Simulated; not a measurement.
Reactions of C₄H₇ClO, SMILES `C=C(Cl)OCC`.

Computed with an electronic-structure code on PBE0-D4/def2-TZVP structures; ΔE is electronic, products minus reactants. CCSD(T)/CBS adds triple-zeta CCSD(T) − MP2 to the extrapolated MP2 energy (def2 sets, frozen cores). Functionals use def2-TZVPP. Elements past krypton have def2 core potentials. For I, Te outer-core shells are correlated without core-valence functions, which leaves a few kJ/mol of doubt a bond. One conformer a species, not always the lowest.

```
                                                  reaction  ωB97X-V (kJ/mol)  MP2/CBS(def2) (kJ/mol)  B2PLYP (kJ/mol)
       `C=C(Cl)OCC` + ethanol → diethyl ether + `C=C(O)Cl`                 0                       2                2
`C=C(Cl)OCC` + `[SiH3][TeH]` → `CC[Te][SiH3]` + `C=C(O)Cl`               -24                     -47              -28
            `C=C(Cl)OCC` + H₂Te → `C=C(Cl)[TeH]` + ethanol                 3                     -23               -4
         `C=C(Cl)OCC` + `FC1BN1` → `CN1BC1F` + `C=C(Cl)OC`                23                      25               22
                  `C=C(Cl)OCC` + HI → `C=C(Cl)I` + ethanol                19                      -5               12
   `C=C(Cl)OCC` + `C=C(O)C=N` → `C=C(C=N)OC` + `C=C(Cl)OC`                89                      98               92
```

**Question.** Give the CCSD(T)/CBS values in the same order. (An estimate is asked.)

**Answer.** Computed: 2, -36, -14, 25, 4, 92 kJ/mol.

Largest T1 diagnostic: 0.014, for `FC1BN1`.

Wall times of runs on species here (2 to 15 atoms): PBE0-D4/def2-TZVPP single point (15 runs), 0.25 to 9.6 s each on 2 to 4 threads, plus one NVIDIA H100 GPU for one of the runs; PBE0-D4/def2-TZVP vibrational analysis (13 runs), 1.5 s to 9.2 min each on 2 to 4 threads. They ran on various AMD EPYC, Arm Neoverse and Intel Xeon processors (where recorded). Some hosts and some GPUs were shared, and the program was a development build.
